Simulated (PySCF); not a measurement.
Level of theory: PBE-D3(BJ)/def2-TZVP // PBE0-D3(BJ)/def2-SVP in PySCF. Isolated molecules, 0 K electronic values unless said otherwise. Delta-SCF ions had no search for a lower state. 

Reference species (SMILES): `c1ccc2occc2c1` (neutral, multiplicity 1).

```json
{
 "hole reorganisation energy (four-point)": "0.294 eV",
 "vertical ionisation energy (Delta-SCF)": "8.17 eV",
 "HOMO": "-5.55 eV"
}
```

After one change: the hole reorganisation energy (four-point) falls by 0.019 eV; the vertical ionisation energy (Delta-SCF) stays essentially unchanged; the HOMO falls by 0.08 eV.

Task: What was changed between the two runs? The new species is one of these.
A) `C=C1C=Cc2ccccc21`
B) `Cn1ccc2ccccc21`
C) `B1C=Cc2ccccc21`
D) `F[Si]1(F)C=Cc2ccccc21`

Result: C, `B1C=Cc2ccccc21`
